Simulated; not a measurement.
Values are calculated unless marked as measured or tabulated.
Xe2+, 52 electrons, occupied as [Kr] 4d10 5s2 5p4 (the NIST ground configuration).

Level of theory: scalar-relativistic Kohn-Sham, r2SCAN, spin-unpolarised, spherical densities, finite nucleus; meta-GGA in the generalised Kohn-Sham scheme; Fermi nuclear charge, rms radius 4.7859 fm (a radial shooting solver on a logarithmic mesh with Libxc functionals).

Energy parts (eV):
part                       energy
total                 -202636.215
kinetic                213093.460
electron-nucleus      -489328.638
Hartree                 78673.264
exchange-correlation    -5074.301

Orbitals (lengths in bohr, moments of r in powers of bohr; r(max) is where P^2 peaks; r(90%) holds 90 % of the orbital's charge):
| orbital | occ. | eigenvalue (eV) | <r^2> | r(90%) | r(max) |
|---|---|---|---|---|---|
| 1s | 2 | -34452.88 | 0.0009642 | 0.0480 | 0.01716 |
| 2s | 2 | -5397.672 | 0.01549 | 0.177 | 0.09691 |
| 2p | 6 | -4842.369 | 0.01229 | 0.163 | 0.07782 |
| 3s | 2 | -1128.053 | 0.1069 | 0.449 | 0.2785 |
| 3p | 6 | -947.5582 | 0.1071 | 0.456 | 0.2726 |
| 3d | 10 | -680.2960 | 0.09325 | 0.440 | 0.2263 |
| 4s | 2 | -223.5917 | 0.5807 | 1.03 | 0.6614 |
| 4p | 6 | -166.1175 | 0.6657 | 1.12 | 0.6934 |
| 4d | 10 | -81.9928 | 0.8922 | 1.33 | 0.7476 |
| 5s | 2 | -39.9782 | 3.635 | 2.59 | 1.606 |
| 5p | 4 | -26.9392 | 4.911 | 3.03 | 1.834 |

The highest occupied level is 5p at -26.939 eV. The electron density at the nucleus is 2.805e+05 e/bohr^3 (large components only). The density falls to 0.001 e/bohr^3 at r = 3.86 bohr. Summed over all electrons, <r^2> = 42.89 bohr^2, which gives a Langevin (diamagnetic) susceptibility term of -34 x 10^-6 cm^3/mol.

The run behind this needed 0.09 s of wall time on one thread (processor not recorded).
